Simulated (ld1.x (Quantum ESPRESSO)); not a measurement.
PBE RRKJ dataset for thorium (Th), scalar-relativistic all-electron reference.

| Property | Result |
| --- | --- |
| Element | Th (Z = 90) |
| Generator | ld1.x (Quantum ESPRESSO) 7.5 |
| Type | norm-conserving RRKJ (Kleinman–Bylander form) |
| Functional | PBE |
| Relativity | scalar-relativistic |
| Frozen core | [Xe] 4f14 5d10 |
| Valence charge | 12 |
| Reference configuration | 5f0 6s2 6p6 6d2 7s1.75 7p0.25 |
| Partial waves | 6s (bound): rc 1.80 bohr; 6p (bound): rc 3.25 bohr; 6d (bound): rc 3.40 bohr; 5f (bound, empty): rc 1.20 bohr |
| Local potential | the f channel |
| Core correction | none |

Occupied shells without a wave of their own: 7p, 7s. They enter only through the test configuration that unscreens the potential.

Q: Does this generation succeed?

A: No. ld1.x (Quantum ESPRESSO) 7.5 stopped with "compute_chi: n is too large": the Bessel-function wave could not be built (negative determinant in compute_phi), and the routine for χ then failed on it.

The run behind this lasted 0.16 s of wall time on one thread (processor not recorded).
